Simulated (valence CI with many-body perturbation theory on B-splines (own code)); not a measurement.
## Ts76+: calculated level list

Calculated by valence CI with perturbative core correlation (CI+MBPT): five valence electrons over a frozen Dirac-Fock core [Kr], radial functions for each j: 7 s, 7 p, 8 d, 6 f, 4 g, 1 h, with the one-electron correlation potential Σ1 (screened to all orders), the two-electron term Σ2, the three-electron term Σ3, Breit, model QED; selected single and double excitations, second order for the rest, scaled by the run's own slope (own B-spline code, finite nucleus).

The last digits are not significant, and no measured levels were compared; by estimate large intervals hold to a few tenths of a per cent, small ones and those within an open d or f shell to about a per cent. Excitations out of the core, of the other parity, are not computed and may begin above about 273 eV (a cautious bound); beyond it only levels of the ground parity were kept, without lifetimes. The start configuration was taken from a lighter ion of the sequence.

Levels 1 to 27 of 27, with energies above the lowest level, (4d3/2^4 4d5/2) J=5/2. "Leading %" is the weight of the configuration and term that name the level; weights of strongly mixed levels are sums over their largest components and can fall short. In the jj column 3d3/2^4 stands for four electrons in 3d with j = 3/2.

```tsv
No.	Configuration	Term	J	E (eV)	Leading %	Leading jj	g
1	4d5	2D	5/2	0.00	29	4d3/2^4 4d5/2 (100 %)	1.204
2	4d5	6S	5/2	185.07	27	4d3/2^3 4d5/2^2 (99 %)	1.302
3	4d5	4G	7/2	193.09	28	4d3/2^3 4d5/2^2 (100 %)	1.166
4	4d5	2H	11/2	194.46	48	4d3/2^3 4d5/2^2 (100 %)	1.081
5	4d5	4D	3/2	194.69	36	4d3/2^3 4d5/2^2 (100 %)	1.089
6	4d5	2G	9/2	198.66	39	4d3/2^3 4d5/2^2 (100 %)	1.120
7	4d5	2D	5/2	201.83	44	4d3/2^3 4d5/2^2 (99 %)	1.112
8	4d5	2G	7/2	204.57	40	4d3/2^3 4d5/2^2 (100 %)	1.045
9	4d5	2S	1/2	206.08	38	4d3/2^3 4d5/2^2 (99 %)	1.653
10	4d5	2D	3/2	219.46	69	4d3/2^3 4d5/2^2 (99 %)	0.813
11	4d5	6S	5/2	377.13	41	4d3/2^2 4d5/2^3 (99 %)	1.347
12	4d5	4D	7/2	384.11	52	4d3/2^2 4d5/2^3 (100 %)	1.204
13	4d5	4G	11/2	384.69	52	4d3/2^2 4d5/2^3 (100 %)	1.090
14	4d5	4G	9/2	385.97	66	4d3/2^2 4d5/2^3 (100 %)	1.137
15	4d5	2I	13/2	388.80	100	4d3/2^2 4d5/2^3 (100 %)	1.062
16	4d5	4D	1/2	389.62	80	4d3/2^2 4d5/2^3 (100 %)	0.388
17	4d5	4P	3/2	390.91	54	4d3/2^2 4d5/2^3 (100 %)	1.149
18	4d5	2F	5/2	391.36	42	4d3/2^2 4d5/2^3 (100 %)	1.015
19	4d5	2H	9/2	395.64	53	4d3/2^2 4d5/2^3 (100 %)	1.095
20	4d5	2G	7/2	397.27	61	4d3/2^2 4d5/2^3 (100 %)	0.977
21	4d5	2D	3/2	398.42	80	4d3/2^2 4d5/2^3 (99 %)	0.863
22	4d5	4F	5/2	398.61	66	4d3/2^2 4d5/2^3 (100 %)	1.048
23	4d5	4P	1/2	403.43	52	4d3/2^2 4d5/2^3 (99 %)	1.725
24	4d5	2G	7/2	403.84	50	4d3/2^2 4d5/2^3 (99 %)	1.021
25	4d5	2G	9/2	410.25	82	4d3/2^2 4d5/2^3 (100 %)	1.099
26	4d5	2P	3/2	420.76	74	4d3/2^2 4d5/2^3 (100 %)	1.172
27	4d5	2D	5/2	424.65	83	4d3/2^2 4d5/2^3 (99 %)	1.170
```

The ionisation energy to 4d4 3P_0 of the next ion comes out as 6035.2 eV. All 27 levels together are meant to be complete up to 273.06 eV.

Cost: the calculation behind this took 2.2 min on one thread of Intel Xeon at 2.3 GHz. The host was shared, so the time is rough.
